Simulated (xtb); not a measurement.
The aim was a calculation of CHO$_{3}$, charge -1, singlet, at a GFN2-xTB geometry with xtb 6.7.1 with GFN2-xTB with ALPB(water).

Input for xtb:
```
$ xtb mol.xyz --gfn 2 --chrg -1 --uhf 0 --alpb water --json

# file mol.xyz
4

O     1.13393356   -0.59547373    0.06006873
C    -0.17204899    0.04624794   -0.01054587
O    -0.11749047    1.27346465    0.03311655
O    -1.10808714   -0.72896887   -0.10125746
```

It wrote (shortened):

```
   ID    Z sym.   atoms
    1    8 O      1, 3, 4
    2    6 C      2

           -------------------------------------------------
          |                Calculation Setup                |
           -------------------------------------------------

           -------------------------------------------------
          |                 G F N 2 - x T B                 |
           -------------------------------------------------

      * Solvation model:               ALPB
        Solvent                        water
        Parameter file                 internal GFN2-xTB/ALPB
        Dielectric constant                8.0200E+01
        Reference state                gsolv [1 M gas/solution]
        Free energy shift                  1.0808E-03 Eh       6.7819E-01 kcal/mol
        Temperature                        2.9815E+02 K
        Density                            1.0000E+00 kg/L
        Solvent mass                       1.8000E+01 g/mol
        Interaction kernel             P16
        Born radius scaling (c1)           1.4744E+00
        Born radii integrator          GBOBC
        Born offset                        0.0000E+00 a0       0.0000E+00 AA
        H-bond correction              true
        Ion screening                  false
        Surface tension                    1.0000E-05 Eh       1.5569E+01 dyn/cm
        Grid points                               230 per atom

          ...................................................
          :                      SETUP                      :
          :.................................................:
          :  # basis functions                  16          :
          :  # atomic orbitals                  16          :
          :  # shells                            8          :
          :  # electrons                        23          :
          :  max. iterations                   250          :
          :  Hamiltonian                  GFN2-xTB          :
          :  restarted?                      false          :
          :  GBSA solvation                   true          :
          :  PC potential                    false          :
          :  electronic temp.          300.0000000     K    :
          :  accuracy                    1.0000000          :
          :  -> integral cutoff          0.2500000E+02      :
          :  -> integral neglect         0.1000000E-07      :
          :  -> SCF convergence          0.1000000E-05 Eh   :
[...]
         :: total energy             -14.601832515007 Eh    ::
[...]
        14                          0.0758048               2.0628
        15                          0.3870993              10.5335
        16                          0.6961998              18.9446
      -------------------------------------------------------------
                  HL-Gap            0.2346096 Eh            6.3841 eV
             Fermi-level           -0.3725068 Eh          -10.1364 eV

     #   Z          covCN         q      C6AA      α(0)
     1   8 O        0.844    -0.538    24.649     6.656
     2   6 C        2.555     0.517    18.554     7.041
     3   8 O        0.856    -0.489    23.545     6.506
     4   8 O        0.856    -0.490    23.558     6.507

 Mol. C6AA /au·bohr⁶  :        358.272882
 Mol. C8AA /au·bohr⁸  :       7887.597873
 Mol. α(0) /au        :         26.709846

Wiberg/Mayer (AO) data.
largest (>0.10) Wiberg bond orders for each atom

 ---------------------------------------------------------------------------
     #   Z sym  total        # sym  WBO       # sym  WBO       # sym  WBO
 ---------------------------------------------------------------------------
     1   8 O    1.459 --     2 C    0.967     3 O    0.261     4 O    0.231
     2   6 C    3.916 --     4 O    1.490     3 O    1.459     1 O    0.967
     3   8 O    1.905 --     2 C    1.459     1 O    0.261     4 O    0.185
     4   8 O    1.906 --     2 C    1.490     1 O    0.231     3 O    0.185
 ---------------------------------------------------------------------------

Topologies differ in total number of bonds
Writing topology from bond orders to xtbtopo.mol

molecular dipole:
                 x           y           z       tot (Debye)
 q only:       -0.187       0.148      -0.008
   full:       -0.147       0.133      -0.006       0.505
molecular quadrupole (traceless):
                xx          xy          yy          xz          yz          zz
 q only:       -2.354       0.197      -2.132      -0.475      -0.202       4.486
  q+dip:       -2.819      -0.108      -3.004      -0.612      -0.296       5.823
   full:       -2.948      -0.111      -3.120      -0.639      -0.308       6.068

           -------------------------------------------------
          | TOTAL ENERGY              -14.601832515007 Eh   |
          | GRADIENT NORM               0.095919099890 Eh/α |
          | HOMO-LUMO GAP               6.384051569095 eV   |
           -------------------------------------------------

normal termination of xtb
```

### Question
What went wrong, and how is it mended?

### Answer
The line of atom 5 (H) was lost. The run ends without an error, but with the wrong result: -14.60183 Eh against -15.21715 Eh for the correct input (386.1 kcal/mol). Signs: gap 6.38 eV in place of 6.51 eV; gradient norm 0.096 Eh/bohr in place of 0.035 Eh/bohr. Mend: put the missing hydrogen line back.
```diff
 # file mol.xyz
-4
+5
+H      1.76544629     0.13033604     0.12785263
```
